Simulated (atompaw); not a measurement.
# Building the PAW (atompaw) potential for cadmium (Cd) (PBE, scalar-relativistic).

cadmium (Cd), PAW, made with atompaw 4.2.0.5 (PBE, scalar-relativistic). Core [Ar] 3d10, reference 4s2 4p6 4d10 5s2 5p0. Waves: 4s (bound): rc 1.00 bohr; 5s (bound): rc 1.85 bohr; 4p (bound): rc 1.05 bohr; 5p (bound, empty): rc 1.85 bohr; 4d (bound): rc 1.15 bohr; 4d channel at 1.05 Ry: rc 1.15 bohr. Local part: troulliermartins scheme with l = 3 at 0.5 Ry, radius 1.55 bohr. Core correction: smooth core density matched at 1.40 bohr. Augmentation charge: sinc compensation charge, radius 1.70 bohr; PAW radius 1.85 bohr; waves and projectors: custom rrkj gramschmidtortho.

All-electron outer shells of the reference configuration (PBE, scalar-relativistic, ld1.x):

| shell | level (eV) | outermost node (bohr) | outermost maximum (bohr) |
| --- | --- | --- | --- |
| 3p | -601.27 | 0.14 | 0.32 |
| 3d | -393.64 | – | 0.27 |
| 4s | -105.92 | 0.43 | 0.79 |
| 4p | -66.97 | 0.43 | 0.84 |
| 4d | -11.73 | 0.42 | 0.98 |
| 5s | -5.66 | 1.07 | 2.35 |
| 5p | -1.18 | 1.20 | 3.33 |

Does this generation succeed?

No. atompaw 4.2.0.5 stopped with "atompaw: The overlap operator has at least one negative eigenvalue!": the overlap operator built from these waves and projectors is not positive definite.

Run time: the atompaw run behind this lasted 4 s of wall time on one thread (processor not recorded).
